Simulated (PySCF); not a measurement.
Species: N-methylpyrrolidin-2-one, C5H9NO.
Bonds: C1–N2, N2–C3, C3–C4, C4–C5, C5–C6, C6–O7 (double), N2–C6. Hydrogens: H8, H9, H10 on C1; H11, H12 on C3; H13, H14 on C4; H15, H16 on C5.

The same species was optimised twice, with GFN2-xTB and with PBE0-D3(BJ)/def2-SVP (PySCF), and the same property calculations (PySCF, gas phase) were run on both structures.

| coordinate | GFN2-xTB | PBE0-D3(BJ)/def2-SVP | change |
| --- | --- | --- | --- |
| N2–C6 (Å) | 1.350 | 1.368 | +0.018 |
| C1–N2 (Å) | 1.435 | 1.432 | -0.003 |
| C4–C5 (Å) | 1.528 | 1.525 | -0.003 |
| C5–C6 (Å) | 1.523 | 1.520 | -0.003 |
| C6=O7 (Å) | 1.210 | 1.211 | +0.001 |
| N2–C3 (Å) | 1.443 | 1.442 | -0.001 |
| C3–C4 (Å) | 1.533 | 1.533 | 0.000 |
| C1–N2–C6 (°) | 123.8 | 122.3 | -1.5 |
| C1–N2–C3 (°) | 121.6 | 123.1 | +1.5 |
| N2–C6–C5 (°) | 107.4 | 107.1 | -0.3 |
| C3–N2–C6 (°) | 114.4 | 114.0 | -0.4 |
| C5–C6–O7 (°) | 127.1 | 127.4 | +0.3 |
| N2–C3–C4 (°) | 103.5 | 103.3 | -0.2 |
| C3–C4–C5 (°) | 103.6 | 103.7 | +0.1 |
| C4–C5–C6 (°) | 104.2 | 104.3 | +0.1 |

Rotational constants: A = 3806, B = 3029, C = 1777 MHz (GFN2-xTB) against A = 3798, B = 3015, C = 1771 MHz (PBE0-D3(BJ)/def2-SVP). Point groups within 0.08 Å: C1 and C1.

On the GFN2-xTB structure: HOMO (eV) -6.89 [PBE0/pcSseg-1]; LUMO (eV) 1.04 [PBE0/pcSseg-1]; dipole (D) 4.03 [PBE0/pcSseg-1]; GIAO shielding of C1 (ppm) 157.0 [PBE0/pcSseg-1]; GIAO shielding of N2 (ppm) 139.9 [PBE0/pcSseg-1]; GIAO shielding of C3 (ppm) 135.2 [PBE0/pcSseg-1]; GIAO shielding of C4 (ppm) 165.4 [PBE0/pcSseg-1]; GIAO shielding of C5 (ppm) 153.6 [PBE0/pcSseg-1]; GIAO shielding of C6 (ppm) 13.1 [PBE0/pcSseg-1]; GIAO shielding of O7 (ppm) -48.9 [PBE0/pcSseg-1].

Question: What do these properties become on the PBE0-D3(BJ)/def2-SVP structure?

Answer: 
```json
{"property": "HOMO (eV)", "level": "PBE0/pcSseg-1", "on GFN2-xTB": "-6.89", "on PBE0-D3(BJ)/def2-SVP": "-6.89", "change": "0.00"}
{"property": "LUMO (eV)", "level": "PBE0/pcSseg-1", "on GFN2-xTB": "1.04", "on PBE0-D3(BJ)/def2-SVP": "0.92", "change": "-0.12"}
{"property": "dipole (D)", "level": "PBE0/pcSseg-1", "on GFN2-xTB": "4.03", "on PBE0-D3(BJ)/def2-SVP": "3.93", "change": "-0.10"}
{"property": "energy, GFN2-xTB geometry as zero (kcal/mol)", "level": "PBE0/pcSseg-1", "on GFN2-xTB": "0.0", "on PBE0-D3(BJ)/def2-SVP": "-0.3", "change": "-0.3"}
{"property": "GIAO shielding of C1 (ppm)", "level": "PBE0/pcSseg-1", "on GFN2-xTB": "157.0", "on PBE0-D3(BJ)/def2-SVP": "155.9", "change": "-1.1"}
{"property": "GIAO shielding of N2 (ppm)", "level": "PBE0/pcSseg-1", "on GFN2-xTB": "139.9", "on PBE0-D3(BJ)/def2-SVP": "136.1", "change": "-3.8"}
{"property": "GIAO shielding of C3 (ppm)", "level": "PBE0/pcSseg-1", "on GFN2-xTB": "135.2", "on PBE0-D3(BJ)/def2-SVP": "134.7", "change": "-0.5"}
{"property": "GIAO shielding of C4 (ppm)", "level": "PBE0/pcSseg-1", "on GFN2-xTB": "165.4", "on PBE0-D3(BJ)/def2-SVP": "163.6", "change": "-1.8"}
{"property": "GIAO shielding of C5 (ppm)", "level": "PBE0/pcSseg-1", "on GFN2-xTB": "153.6", "on PBE0-D3(BJ)/def2-SVP": "152.6", "change": "-1.0"}
{"property": "GIAO shielding of C6 (ppm)", "level": "PBE0/pcSseg-1", "on GFN2-xTB": "13.1", "on PBE0-D3(BJ)/def2-SVP": "10.9", "change": "-2.2"}
{"property": "GIAO shielding of O7 (ppm)", "level": "PBE0/pcSseg-1", "on GFN2-xTB": "-48.9", "on PBE0-D3(BJ)/def2-SVP": "-56.3", "change": "-7.4"}
```

The heavy atoms differ by 0.014 Å rms after alignment. Among bonds between heavy atoms N2–C6 changes most (+0.018 Å). Changes are differences of the printed values. Neither structure is proved a minimum here.

Wall times with 16 atoms in the input: PBE0/pcSseg-1 NMR shielding (2 runs), 21 to 32 s each; PBE0-D3(BJ)/def2-SVP geometry optimisation, 50 s. They ran on one thread (processor not recorded). This isn't a like-for-like benchmark.
